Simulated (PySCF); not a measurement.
Orbital gap (eV) of eight silicon and germanium compounds: PBE beside PBE0, computed with PySCF for isolated molecules in the bases named; differences from unrounded values. The eight are the first of their class met in an unordered collection, after screening for sound electronic states; none was chosen by its value. Each molecule has one DFT geometry for both levels.

| molecule | basis | PBE0 | PBE | difference |
|---|---|---|---|---|
| C2H9ClOSi2, SMILES OCC[Si@H]([SiH3])Cl | def2-TZVP | 7.60 | 5.47 | -2.13 |
| C4H7FSi, SMILES F[C@@H]1CC=C1[SiH3] | def2-TZVP | 7.01 | … | … |
| C3H9NSi2, SMILES C#C[Si@@H](C)N[SiH3] | def2-TZVP | 7.24 | … | … |
| C₂H₁₀OSi₃, SMILES [SiH3][SiH2][SiH2]CC=O | def2-TZVP | 6.45 | 3.82 | -2.63 |
| FGeH4NO2, SMILES [NH2][Ge]([OH])([F])[OH] | def2-TZVP | 8.18 | 5.63 | -2.55 |
| C₂H₉ClSi₃, SMILES [SiH2]1[Si@H](Cl)[Si@H](C)C1 | def2-TZVP | 6.02 | 4.16 | -1.86 |
| CH4BrClOSi, SMILES Cl[Si](O)(Br)C | def2-TZVP | 8.58 | 6.28 | -2.31 |
| Si(H)2(Br)(Et) (C₂H₇BrSi), SMILES CC[SiH2]Br | def2-TZVP | 8.16 | … | … |

Question: Complete the blanks. (The exact figures need the calculation; the answer reports its results.)

Answer: 
- C4H7FSi, SMILES F[C@@H]1CC=C1[SiH3], PBE: 4.90
- C4H7FSi, SMILES F[C@@H]1CC=C1[SiH3], difference: -2.11
- C3H9NSi2, SMILES C#C[Si@@H](C)N[SiH3], PBE: 5.01
- C3H9NSi2, SMILES C#C[Si@@H](C)N[SiH3], difference: -2.24
- Si(H)2(Br)(Et) (C₂H₇BrSi), SMILES CC[SiH2]Br, PBE: 6.01
- Si(H)2(Br)(Et) (C₂H₇BrSi), SMILES CC[SiH2]Br, difference: -2.15

PBE lies below PBE0 in 8 and above it in 0 of the eight; the mean signed difference is -2.25 and the largest -2.63 eV.
